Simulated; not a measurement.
Someone proposes this structure and relaxes it. FH3Si3, drawn as F[Si]([SiH])=[SiH2].

```xyz
7

F      0.6170     2.2346     0.8249
Si     2.1409    -0.2710    -0.9086
Si    -1.4090    -0.1588     0.0888
Si     0.4102     0.7354     0.0813
H      2.3759    -1.5739    -0.2690
H     -1.5853    -1.4671    -0.5588
H     -2.5496     0.5008     0.7414
```
Charge 0, spin multiplicity 1.

Q: Where does a relaxation with PBE0/def2-TZVP, restricted take it?

A: After 31 energy evaluations the energy has fallen by 45.3 kcal/mol and it rearranges. Against the intended bonding: Newly counted as bonds: Si2–Si3 (3.69 → 2.53 Å), Si4–H5 (3.05 → 1.67 Å). The end point (C1): minimum.

Final geometry:
```xyz
7

F      1.2764     1.7455     1.5476
Si     1.1116    -0.2173    -1.5067
Si    -1.0176    -0.4733    -0.1721
Si     0.6203     0.9183     0.3522
H      1.6133    -0.4083     0.1088
H     -1.4154    -1.7571     0.4643
H     -2.1885     0.1923    -0.7941
```

Another start of this set ends 6.13 kcal/mol lower at this level (F[SiH]1[SiH]=[SiH]1; Cs). Bonds are judged by distance (1.2 times the sum of covalent radii, 1.32 for bridging hydrogen, 1.5 where pieces are held stiffly; atoms across a flat four-ring of two O, N, S or halogen bridges, and doubly bridged s-block atoms, are not joined).
